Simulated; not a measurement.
Reactions of `C[CH2][Ge][OH]`.

Calculated with an electronic-structure code (gas phase, PBE0-D4/def2-TZVP geometries, no zero-point term in ΔE). CCSD(T)/CBS is the MP2 limit (def2-TZVPP, def2-QZVPP) plus CCSD(T) − MP2 in def2-TZVPP, frozen cores. This one scheme is used for every species. For Br, Ge, Se outer-core shells are correlated without core-valence functions, which leaves a few kJ/mol of doubt a bond. Scalar relativity is left out up to krypton. One conformer a species, not always the lowest.

(1) Order these by ΔE at CCSD(T)/CBS, lowest first. (Estimate.)
A. `C[CH2][Ge][OH]` + `NC(F)O[SiH2]F` → `C[CH2][Ge][NH2]` + `OC(F)O[SiH2]F`
B. `C[CH2][Ge][OH]` + `[OH][Ge][SH]` → `C[O][Ge][SH]` + `[CH3][Ge][OH]`
C. `C[CH2][Ge][OH]` + `C=CCCCC` → `C[CH2][Ge][CH2]C` + `C=CCCO`
D. `C[CH2][Ge][OH]` + H₂Se → `CC[SeH]` + `[OH][GeH]`
E. `C[CH2][Ge][OH]` + `B[SiH2]O` → `B[SiH2]OCC` + `[OH][GeH]`
F. `C[CH2][Ge][OH]` + H₂ → `[OH][GeH]` + `CC`
G. `C[CH2][Ge][OH]` + HBr → `[OH][Ge][Br]` + `CC`

Largest T1 diagnostic: 0.016, for `[OH][GeH]`.

Results:

(1) G (-39.7 kcal/mol), F (-5.9 kcal/mol), A (+2.9 kcal/mol), D (+8.8 kcal/mol), B (+12.5 kcal/mol), E (+18.0 kcal/mol), C (+37.6 kcal/mol).

Wall times of runs on species here: PBE0-D4/def2-TZVP vibrational analysis (15 runs), 0.15 s to 3.8 min each. They ran on 2 to 4 threads of various AMD EPYC, Arm Neoverse and Intel Xeon processors (where recorded), plus one NVIDIA H100 GPU for one of the runs. Some shared hosts and GPUs; development build.
